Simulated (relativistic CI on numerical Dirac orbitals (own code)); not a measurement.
Energy levels of Sg XC

Computed by Dirac-Coulomb-Breit CI, orbitals from a KLI potential per configuration, model QED (radiative potential, 1s self-energy scaled to tabulated hydrogen-like ionisation energies), unscaled Slater integrals (own radial code, finite nucleus).

Configuration list (outside the closed core [Ne]): 3s²3p⁵, 3s²3p⁴3d, 3s3p⁶, 3s3p⁵3d, 3s3p⁴3d², 3p⁶3d, 3s²3p⁴4s, 3s²3p³3d4p, 3s²3p⁴4p, 3s3p⁴3d4s, 3p⁶4s, 3s²3p⁴4d, 3s²3p³3d4s, 3s²3p²3d²4s, 3s3p³3d²4s, 3s²3p²3d4s², 3s²3p²3d4s4p, 3s²3p²3d4s4d. Double excitations out of closed p, d and f shells are left out; levels of such configurations are missing from the list, as are those of other unlisted configurations, and high levels can miss mixing partners.

The lowest level is 3s²3p⁵ ²P°3/2, with 100 % of that term; Hund's rules for 3s²3p⁵ give ²P° with J = 3/2, in agreement.

```
No.         Configuration  Term    J  E (10³ cm⁻¹)    %  Next component (%)
  1                3s²3p⁵   ²P°  3/2           0.0  100                    
  2             3p⁴(1D)3d    ²D  3/2        3013.5   34               33 ⁴D
  3             3p⁴(3P)3d    ⁴D  5/2        3102.2   31               29 ²F
  4             3p⁴(3P)3d    ²F  7/2        3112.6   38               30 ²G
  5             3p⁴(3P)3d    ⁴P  1/2        3114.4   53               24 ²P
  6             3p⁴(1S)3d    ²D  3/2        3399.2   66               18 ⁴F
  7             3p⁴(1D)3d    ²F  7/2        6364.8   49               41 ⁴D
  8             3p⁴(3P)3d    ⁴F  9/2        6382.6   67               33 ²G
  9             3p⁴(3P)3d    ²P  1/2        6517.3   64               21 ²S
 10             3p⁴(1S)3d    ²D  5/2        6772.3   55               22 ⁴P
 11             3p⁴(3P)3d    ²P  3/2        6867.8   45               33 ²D
 12             3p⁴(3P)3d    ²D  5/2        6924.5   65               19 ⁴D
 13                3s²3p⁵   ²P°  1/2       17410.5  100                    
 14                 3s3p⁶    ²S  1/2       20105.0   52      19 3s²3p⁴3d ⁴D
 15             3p⁴(3P)3d    ⁴D  1/2       20302.9   62         18 3s3p⁶ ²S
 16             3p⁴(3P)3d    ⁴F  3/2       20393.8   37               29 ⁴D
 17             3p⁴(3P)3d    ⁴F  5/2       20468.0   51               37 ²F
 18             3p⁴(1D)3d    ²G  7/2       20469.6   60               25 ²F
 19             3p⁴(3P)3d    ²D  5/2       20918.4   41               32 ²F
 20             3p⁴(1D)3d    ²D  3/2       20974.5   34               34 ²P
 21             3p⁴(1D)3d    ²P  1/2       21162.5   31         28 3s3p⁶ ²S
 22               3s3p⁵3d   ⁴P°  1/2       23220.7   86              10 ⁴D°
 23               3s3p⁵3d   ⁴P°  3/2       23364.4   45              40 ⁴D°
 24               3s3p⁵3d   ²F°  7/2       23433.9   50              43 ⁴F°
 25               3s3p⁵3d   ⁴D°  5/2       23434.0   40              28 ⁴F°
 26             3p⁴(3P)3d    ⁴D  7/2       23669.3   47               37 ⁴F
 27             3p⁴(3P)3d    ²P  3/2       23789.8   50               21 ⁴P
 28             3p⁴(1D)3d    ²G  9/2       23818.6   67               33 ⁴F
 29             3p⁴(3P)3d    ²F  5/2       23839.7   45               18 ²D
 30               3s3p⁵3d   ²P°  1/2       23863.7   70              29 ⁴D°
 31               3s3p⁵3d   ²F°  5/2       23872.5   63              17 ²D°
 32             3p⁴(1D)3d    ²D  5/2       23918.0   49               35 ⁴P
 33               3s3p⁵3d   ²D°  3/2       23924.8   57              15 ⁴F°
 34             3p⁴(1D)3d    ²F  7/2       24014.5   73               16 ⁴F
 35             3p⁴(3P)3d    ²D  3/2       24344.3   61               20 ²P
 36             3p⁴(3P)3d    ²P  1/2       24408.6   58               36 ²S
 37  3s3p⁴(3P)<4P>3d²(3F)    ⁶D  1/2       26165.4   42               34 ⁴P
 38  3s3p⁴(3P)<4P>3d²(3F)    ⁶D  3/2       26261.9   29               20 ⁴D
 39              3s3p⁴3d²    ⁴F  5/2       26301.9   20               19 ⁶F
 40  3s3p⁴(3P)<4P>3d²(3F)    ⁴F  7/2       26312.3   21               17 ⁴G
 41  3s3p⁴(3P)<4P>3d²(3F)    ²G  9/2       26410.2   23               23 ⁴F
 42               3s3p⁵3d   ⁴F°  9/2       26584.9  100                    
 43  3s3p⁴(3P)<4P>3d²(1S)    ⁴P  5/2       26639.1   31               19 ²D
 44  3s3p⁴(1S)<2S>3d²(3F)    ⁴F  3/2       26749.4   58               22 ²D
 45               3s3p⁵3d   ²D°  5/2       26793.7   45              38 ⁴P°
```

Energies count from the lowest computed level; ° marks odd parity. Percentages are summed over parent terms; the parents shown are those of the largest component, closed shells are left out there, and <> holds an intermediate term.

The mean weight of the leading LS term, summed over parents, in these 45 levels is 53 %, and that of the leading jj configuration (from the same eigenvectors) 98 %, so jj coupling describes them better and the LS labels are nominal.

At this charge energies of transitions that change n are usually good to better than 1 %, and those within a shell (Δn = 0) to a few per cent.

LS names give the leading component of a level, which can be under half, so a name can repeat, a term be missing and a line seem to break the LS rules.

Cost: the run behind this took 0.9 s of wall time on one thread of Intel Xeon 6975P-C (Granite Rapids). The host was shared, so the time is rough.
